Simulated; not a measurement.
Reactions of AsH6NSi, SMILES `N[AsH][SiH3]`.

Isolated molecules relaxed with PBE0-D4/def2-TZVP; ΔE leaves out vibrations. CCSD(T)/CBS is the MP2 limit (def2-TZVPP, def2-QZVPP) plus CCSD(T) − MP2 in def2-TZVPP, frozen cores. DFT in def2-TZVPP. Elements past krypton have def2 core potentials. For As, Mg, Sb outer-core shells are correlated without core-valence functions, which leaves a few kJ/mol of doubt a bond. Scalar relativity is left out up to krypton. One conformer a species, not always the lowest.

```json
{"reaction": "`N[AsH][SiH3]` + `C[NH][AlH][NH2]` → `CN[AsH]N` + `[NH2][AlH][SiH3]`", "B2PLYP (kcal/mol)": "28.7", "RPA@PBE/def2-TZVPP (kcal/mol)": "26.2"}
{"reaction": "`N[AsH][SiH3]` + `C[BH][SbH2]` → `C[AsH][SiH3]` + `N[BH][SbH2]`", "B2PLYP (kcal/mol)": "-35.5", "RPA@PBE/def2-TZVPP (kcal/mol)": "-35.3"}
{"reaction": "`N[AsH][SiH3]` + `[OH][Mg][N]([SiH3])[SiH3]` → `[SiH3][O][Mg][N]([SiH3])[SiH3]` + `N[AsH2]`", "B2PLYP (kcal/mol)": "-24.0", "RPA@PBE/def2-TZVPP (kcal/mol)": "-24.8"}
{"reaction": "`N[AsH][SiH3]` + `N[SiH](F)Cl` → `N[Si](F)([SiH3])Cl` + `N[AsH2]`", "B2PLYP (kcal/mol)": "8.4", "RPA@PBE/def2-TZVPP (kcal/mol)": "7.7"}
{"reaction": "`N[AsH][SiH3]` + `N[SiH](O)Cl` → `N[SiH](Cl)O[SiH3]` + `N[AsH2]`", "B2PLYP (kcal/mol)": "-19.3", "RPA@PBE/def2-TZVPP (kcal/mol)": "-19.7"}
{"reaction": "`N[AsH][SiH3]` + `[OH][Al]([F])[SH]` → `[F][Al]([SH])[O][SiH3]` + `N[AsH2]`", "B2PLYP (kcal/mol)": "-21.4", "RPA@PBE/def2-TZVPP (kcal/mol)": "-21.5"}
```

Give the CCSD(T)/CBS values in the same order. (Estimate.)

Computed: 28.6, -35.4, -23.7, 8.3, -18.5, -20.1 kcal/mol.

Largest T1 diagnostic: 0.014, for `N[BH][SbH2]`.

Wall times of runs on species here (6 to 15 atoms): PBE0-D4/def2-TZVPP single point (16 runs), 1.3 to 4.6 s each on 2 to 4 threads, plus one NVIDIA H100 GPU for 2 of the runs; PBE0-D4/def2-TZVP vibrational analysis (16 runs), 45 s to 3.1 min each on 2 to 4 threads, plus one NVIDIA H100 GPU for 2 of the runs. They ran on various AMD EPYC, Arm Neoverse and Intel Xeon processors (where recorded). Some hosts and some GPUs were shared, so the times are rough. The program was a development build.
